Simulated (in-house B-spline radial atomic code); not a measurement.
Configurations of U+, with energies counted from [Rn] 5f3 7s2. Level of theory: Dirac-Hartree-Fock, average of configuration, Fermi nucleus of rms radius 5.8571 fm; calculated with an all-electron radial atomic-structure program (B-spline basis). Energies include first-order Breit, QED and recoil terms.

Occupations are held fixed; configurations that lie above the ionisation limit could autoionise.

```
                      configuration  E - E(ref) (eV)  highest orbital  its <r> (bohr)
                   [Rn] 5f3 7s1 8p1           7.2213            8p3/2           10.29
                  [Rn] 5f3 7s1 10d1           9.9507           10d5/2           31.49
                   [Rn] 5f2 7s2 9s1           10.977            9s1/2           13.43
                   [Rn] 5f2 7s2 9d1           12.279            9d5/2           21.64
                   [Rn] 5f2 7s2 7g1           12.954            7g7/2            31.6
[Xe] 4f14 5d10 5f3 6s2 6p5 7s2 10s1           33.704           10s1/2            20.6
[Xe] 4f14 5d10 5f3 6s2 6p5 7s2 11s1           34.298           11s1/2           29.21
 [Xe] 4f14 5d10 5f3 6s2 6p5 7s2 9g1           35.028            9g7/2           55.53
      [Xe] 4f14 5d9 5f4 6s2 6p6 7s2           100.42            7s1/2           3.856
  [Xe] 4f14 5d9 5f3 5g1 6s2 6p6 7s2           113.39            5g7/2           13.68
  [Xe] 4f14 5d9 5f3 6s2 6p6 7s2 7g1           114.46            7g7/2            31.6
 [Xe] 4f14 5d9 5f3 6s2 6p6 7s2 10g1           115.03           10g7/2           69.77
```

Question: Order these further configurations by energy, lowest first.
A. [Rn] 5f2 7s2 11d1
B. [Rn] 5f4 7s1
C. [Rn] 5f2 7s2 8s1
D. [Rn] 5f3 7s1 8g1
E. [Xe] 4f14 5d10 5f3 6s2 6p5 7s2 7g1

Answer: B (2.2315 eV), C (8.617 eV), D (10.347 eV), A (13.108 eV), E (34.588 eV).

Question: How far above the reference does [Rn] 5f3 7s1 11p1 lie?

Answer: 10.003 eV; its least bound orbital is 11p3/2 with <r> = 34.17 bohr.

Question: How far above the reference does [Rn] 5f2 7s2 8p1 lie?

Answer: 9.9003 eV; its least bound orbital is 8p3/2 with <r> = 9.881 bohr.

Question: How far above the reference does [Rn] 5f3 7s1 11d1 lie?

Answer: 10.259 eV; its least bound orbital is 11d5/2 with <r> = 42.19 bohr.

Question: One of these lies 35.16 eV from the reference. Which?
A. [Xe] 4f14 5d9 5f3 6s2 6p6 7s2 8g1
B. [Xe] 4f14 5d10 5f3 6s2 6p5 7s2 10g1
C. [Rn] 5f3 7s1 7g1
D. [Rn] 5f3 7s1 8d1

Answer: B.

Timing: 25 timed runs behind this took 1.8 to 20 s of wall time each (median 6.3 s), on one thread (processor not recorded).
